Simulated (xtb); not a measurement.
ClLi, singlet, at a GFN2-xTB geometry (such geometries of metal compounds can be far from the true shape); GFN2-xTB with ALPB(water) (xtb 6.7.1).

Starting point, a job that works:

xtb was given this input:
```
$ xtb mol.xyz --gfn 2 --chrg 0 --uhf 0 --alpb water --json

# file mol.xyz
2

Li    -0.00000000    -0.00000000    -1.66311369
Cl     0.00000000     0.00000000     0.29349065
```

It converges to -4.90840 Eh.

Edit:
```diff
-Cl     0.00000000     0.00000000     0.29349065
+CI    0.00000000    0.00000000    0.29349065
```

**Question.** Predict the outcome of the edited job.

**Answer.** The element symbol of atom 2 was typed as CI. The program stops before any SCF cycle: `-1- Error: Cannot map symbol to atomic number`.

Edit:
```diff
-Li    -0.00000000    -0.00000000    -1.66311369
+Li    0.00000000    0.00000000   -0.58698130
```

**Question.** Predict the outcome of the edited job.

**Answer.** Atom 1 was placed far too close to atom 2. The run ends without an error, but with the wrong result: -2.88000 Eh against -4.90840 Eh for the correct input (2.03 Eh). Signs: gap 8.59 eV in place of 4.66 eV; gradient norm 6.712 Eh/bohr in place of 0.015 Eh/bohr.

Edit:
```diff
-$ xtb mol.xyz --gfn 2 --chrg 0 --uhf 0 --alpb water --json
+$ xtb mol.xyz --gfn 2 --alpb water --json
+# file .CHRG
+1
+
```

**Question.** Predict the outcome of the edited job.

**Answer.** A .CHRG file left from another job sets the charge, as no --chrg was typed. The run ends without an error, but with the wrong result: -4.44777 Eh against -4.90840 Eh for the correct input (289.0 kcal/mol). Signs: gap 6.28 eV in place of 4.66 eV; gradient norm 0.041 Eh/bohr in place of 0.015 Eh/bohr.

Edit:
```diff
 # file mol.xyz
-2
+3
```

**Question.** Predict the outcome of the edited job.

**Answer.** The first line of the XYZ file counts one atom too many. The program stops before any SCF cycle: `-1- Error: Atom number missmatch in xyz file`.
